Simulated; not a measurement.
The polonium ion Po69+, configuration [Ne] 3s2 3p3. Method: scalar-relativistic Kohn-Sham, PBEsol, spin-polarised, spherical densities, finite nucleus; open shells are filled with parallel spins first (spin-orbit coupling, left out, can overturn this in heavy ions); Fermi nuclear charge, rms radius 5.5628 fm; computed with a radial shooting solver on a logarithmic mesh with Libxc functionals.

Normalised radial functions P(r) = r R(r), r in bohr:

```
   r/bohr * 2p down, o 3s up (the largest magnitude, 3.99, reaches the edge; | marks zero, & curves that meet)
 0.001133                             *  o
 0.001406                             *   o
 0.001745                             *    o
 0.002165                             |*   o
 0.002688                             |*    o
 0.003309                             |*    o
 0.004107                             | *    o
 0.005097                             |  *   o
 0.006326                             |   *   o
 0.007851                             |    * o
 0.009666                             |      &
    0.012                             |    o   *
  0.01489                             |  o        *
  0.01848                             o              *
  0.02275                         o   |                  *
  0.02824                     o       |                      *
  0.03505                  o          |                         *
  0.04349                 o           |                          *
  0.05398                   o         |                         *
  0.06646                        o    |                       *
  0.08249                             |  o               *
   0.1024                             |           o*
   0.1271                             |      *          o
   0.1577                             |  *               o
   0.1942                             |*              o
    0.241                             *         o
   0.2991                             *   o
   0.3712                             *o
   0.4606                             &
```

2p down: eigenvalue -20176 eV, 0 radial nodes, <r> = 0.0589 bohr, 90 % of the charge inside 0.0959 bohr. 3s up: eigenvalue -9094.0 eV, 2 radial nodes at r = 0.0182, 0.0767 bohr, <r> = 0.157 bohr, 90 % of the charge inside 0.229 bohr.

The run behind this took 0.11 s (wall time) on one thread (processor not recorded).
